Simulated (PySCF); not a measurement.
The aim was a calculation of H₄GaN (SMILES [NH2][GaH2]), singlet, at a GFN2-xTB geometry (such geometries of metal compounds can be far from the true shape) with CASSCF(6,8)/def2-SVP (PySCF).

Here is a job for PySCF.
```python
from pyscf import gto, scf, mcscf
import numpy

mol = gto.Mole()
mol.atom = '''
    Ga    0.00459630   -0.16803886   -0.33895566
    H    -1.25603666   -0.09466717   -1.23301151
    H     1.28352607   -0.91033433   -0.79420375
    N    -0.01728588    0.63196463    1.27475266
    H    -0.79714073    1.14339105    1.67228011
    H     0.74816715    0.64706274    1.93929186
'''
mol.basis = 'def2-svp'
mol.verbose = 4
mol.build()

mf = scf.RHF(mol)
mf.kernel()
mc = mcscf.CASSCF(mf, 6, 8)
mc.fix_spin_(ss=0.0)
mc.kernel()
occ = numpy.linalg.eigvalsh(mc.fcisolver.make_rdm1(mc.ci, mc.ncas, mc.nelecas))[::-1]
ss = mc.fcisolver.spin_square(mc.ci, mc.ncas, mc.nelecas)[0]
print('natural occupations', occ.round(4), ' <S^2>', round(ss, 4))
```

The log (banner, timings and long lists left out):

```
               |grad[o]|=0.000333  |grad[c]|=0.0342  |ddm|=0.00211  |maxRot[o]|=0.0698
macro iter  32 (  7 JK    2 micro), CASSCF E = -1979.78235459137  dE = -4.29355487e-06  S^2 = 0.0000000
               |grad[o]|=0.000263  |grad[c]|=0.0569  |ddm|=0.00313  |maxRot[o]|=0.0698
macro iter  33 (  7 JK    2 micro), CASSCF E = -1979.78235821411  dE = -3.62274136e-06  S^2 = 0.0000000
               |grad[o]|=0.000168  |grad[c]|=0.0559  |ddm|=0.00278  |maxRot[o]|=0.0619
macro iter  34 (  5 JK    1 micro), CASSCF E = -1979.78236093528  dE = -2.72117245e-06  S^2 = 0.0000000
               |grad[o]|=0.000268  |grad[c]|=0.0239  |ddm|=0.0012  |maxRot[o]|=0.0395
macro iter  35 (  7 JK    2 micro), CASSCF E = -1979.78236600523  dE = -5.06994638e-06  S^2 = 0.0000000
               |grad[o]|=0.000657  |grad[c]|=0.0508  |ddm|=0.00336  |maxRot[o]|=0.0576
macro iter  36 (  5 JK    1 micro), CASSCF E = -1979.78236665838  dE = -6.53149073e-07  S^2 = 0.0000000
               |grad[o]|=0.000373  |grad[c]|=0.000888  |ddm|=0.00025  |maxRot[o]|=0.00974
macro iter  37 (  7 JK    2 micro), CASSCF E = -1979.78237004937  dE = -3.39098915e-06  S^2 = 0.0000000
               |grad[o]|=0.00113  |grad[c]|=0.00845  |ddm|=0.00132  |maxRot[o]|=0.0389
macro iter  38 (  7 JK    2 micro), CASSCF E = -1979.78237163953  dE = -1.59015826e-06  S^2 = 0.0000000
               |grad[o]|=0.000861  |grad[c]|=0.00164  |ddm|=0.000313  |maxRot[o]|=0.0173
macro iter  39 (  7 JK    2 micro), CASSCF E = -1979.78237464750  dE = -3.00796933e-06  S^2 = 0.0000000
               |grad[o]|=0.000693  |grad[c]|=0.0058  |ddm|=0.000779  |maxRot[o]|=0.0247
macro iter  40 (  7 JK    2 micro), CASSCF E = -1979.78238342534  dE = -8.77784237e-06  S^2 = 0.0000000
               |grad[o]|=0.00126  |grad[c]|=0.0175  |ddm|=0.00294  |maxRot[o]|=0.0515
macro iter  41 (  7 JK    2 micro), CASSCF E = -1979.78239358100  dE = -1.01556595e-05  S^2 = 0.0000000
               |grad[o]|=0.00136  |grad[c]|=0.00597  |ddm|=0.00258  |maxRot[o]|=0.0482
macro iter  42 (  7 JK    2 micro), CASSCF E = -1979.78240476135  dE = -1.11803527e-05  S^2 = 0.0000000
               |grad[o]|=0.0017  |grad[c]|=0.000404  |ddm|=0.00223  |maxRot[o]|=0.047
macro iter  43 (  7 JK    2 micro), CASSCF E = -1979.78241052415  dE = -5.76280013e-06  S^2 = 0.0000000
               |grad[o]|=0.00184  |grad[c]|=0.00164  |ddm|=0.00069  |maxRot[o]|=0.0295
macro iter  44 ( 12 JK    3 micro), CASSCF E = -1979.78239868598  dE =  1.18381729e-05  S^2 = 0.0000000
               |grad[o]|=0.000885  |grad[c]|=0.00851  |ddm|=0.000897  |maxRot[o]|=0.056
macro iter  45 (  7 JK    2 micro), CASSCF E = -1979.78240447116  dE = -5.78518348e-06  S^2 = 0.0000000
               |grad[o]|=0.00173  |grad[c]|=0.000775  |ddm|=0.00031  |maxRot[o]|=0.0209
macro iter  46 (  6 JK    2 micro), CASSCF E = -1979.78241005146  dE = -5.58029546e-06  S^2 = 0.0000000
               |grad[o]|=0.00104  |grad[c]|=0.00167  |ddm|=0.000481  |maxRot[o]|=0.0274
macro iter  47 (  7 JK    2 micro), CASSCF E = -1979.78241235960  dE = -2.30814317e-06  S^2 = 0.0000000
               |grad[o]|=0.000227  |grad[c]|=0.00124  |ddm|=0.000295  |maxRot[o]|=0.0215
macro iter  48 ( 12 JK    2 micro), CASSCF E = -1979.78240555284  dE =  6.80676385e-06  S^2 = 0.0000000
               |grad[o]|=0.000177  |grad[c]|=0.00702  |ddm|=0.000399  |maxRot[o]|=0.0444
macro iter  49 (  7 JK    2 micro), CASSCF E = -1979.78240899871  dE = -3.44587716e-06  S^2 = 0.0000000
               |grad[o]|=0.000769  |grad[c]|=0.000718  |ddm|=0.000113  |maxRot[o]|=0.0181
macro iter  50 (  7 JK    2 micro), CASSCF E = -1979.78241213665  dE = -3.13793316e-06  S^2 = 0.0000000
               |grad[o]|=0.000492  |grad[c]|=0.00181  |ddm|=0.000304  |maxRot[o]|=0.0255
1-step CASSCF not converged,  50 macro (482 JK 122 micro) steps
CASSCF canonicalization
Density matrix diagonal elements [1.9904391  1.98714653 1.99980405 1.97146191 0.02847829 0.02267012]
CASSCF energy = -1979.78241213665
CASCI E = -1979.78241213665  E(CI) = -17.1580708668416  S^2 = 0.0000000
natural occupations [1.9999 1.9997 1.9779 1.9735 0.0264 0.0226]  <S^2> 0.0
```

Why isn't this the intended calculation, and what should change?

The numbers of orbitals and electrons are swapped; PySCF takes orbitals first. The run doesn't converge: `1-step CASSCF not converged,  50 macro (482 JK 122 micro) steps`. Mend: CASSCF(mf, 8, 6).
```diff
 mf.kernel()
-mc = mcscf.CASSCF(mf, 6, 8)
+mc = mcscf.CASSCF(mf, 8, 6)
 mc.fix_spin_(ss=0.0)
```
The mended run converges to -1979.79784 Eh.
